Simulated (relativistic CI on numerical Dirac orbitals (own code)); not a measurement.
Calculated at this level of theory: Dirac-Coulomb-Breit CI, orbitals from a KLI potential per configuration, model QED, unscaled Slater integrals (own radial code, finite nucleus).

Configuration list (outside the closed core [Kr] 4d10): 4f¹⁴5s²5p², 4f¹⁴5s5p³, 4f¹⁴5s²5p5d, 4f¹⁴5p⁴, 4f¹⁴5s²5d², 4f¹⁴5s²5p5f, 4f¹⁴5s5p²5d, 4f¹⁴5s²5p5g, 4f¹⁴5s²5f², 4f¹⁴5s5p²5f, 4f¹⁴5p²5d², 4f¹²5s²5p⁴, 4f¹⁴5s²5d5f, 4f¹⁴5s5p²5g, 4f¹⁴5s²5p6s, 4f¹⁴5p³5d, 4f¹⁴5s5p5d², 4f¹³5s²5p³, 4f¹⁴5s²5g², 4f¹⁴5s²5d6s, 4f¹³5s5p⁴, 4f¹⁴5p²5f², 4f¹⁴5s²5d5g, 4f¹⁴5s²5p6p, 4f¹⁴5p³5f, 4f¹⁴5s5p5d5f, 4f¹⁴5s²5f6s, 4f¹⁴5p³6s, 4f¹⁴5s5p5d6s, 4f¹³5s5p³5d, 4f¹³5s²5p5d², 4f¹⁴5p²5g², 4f¹⁴5s5p²6s, 4f¹⁴5s²5p6d, 4f¹³5s²5p²5d, 4f¹⁴5s²5f5g. Levels of other configurations are missing.

At this charge energies of transitions that change n are usually good to better than 1 %, and those within a shell (Δn = 0) to a few per cent.

Outline of the computed level scheme of Ds XLVII. Lowest level of each configuration: 4f¹⁴5s²5p² ³P0 at 0.000 eV; 4f¹⁴5s5p³ ³P°2 at 342.563 eV; 4f¹⁴5s²5p5d ³F°2 at 397.991 eV; 4f¹⁴5s5p²5d ³D1 at 506.796 eV; 4f¹⁴5s²5p5f ³G3 at 644.126 eV; 4f¹³5s²5p³ ³G5 at 683.396 eV; 4f¹⁴5p⁴ ³P2 at 700.994 eV.

Some strong electric-dipole decays among the lowest 45 levels: 4f¹⁴5s²5p5d ³D°1 → 4f¹⁴5s²5p² ³P0 (8.5e+12 s⁻¹); 4f¹⁴5s²5p5d ³P°0 → 4f¹⁴5s²5p² ³P1 (6.0e+12 s⁻¹); 4f¹⁴5s²5p5d ³F°3 → 4f¹⁴5s²5p² ¹D2 (5.4e+12 s⁻¹); 4f¹⁴5s²5p5d ³P°1 → 4f¹⁴5s²5p² ³P1 (5.3e+12 s⁻¹); 4f¹⁴5s5p³ ¹D°2 → 4f¹⁴5s²5p² ¹D2 (4.4e+12 s⁻¹); 4f¹⁴5s²5p5d ³D°2 → 4f¹⁴5s²5p² ¹D2 (4.0e+12 s⁻¹); 4f¹⁴5s5p³ ³P°1 → 4f¹⁴5s²5p² ¹D2 (3.5e+12 s⁻¹); 4f¹⁴5p⁴ ¹S0 → 4f¹⁴5s5p³ ³D°1 (3.5e+12 s⁻¹).

LS names give the leading component of a level, which can be under half, so a name can repeat, a term be missing and a line seem to break the LS rules.

Timing: the calculation behind this took 3.1 s (wall time) on one thread (processor not recorded).
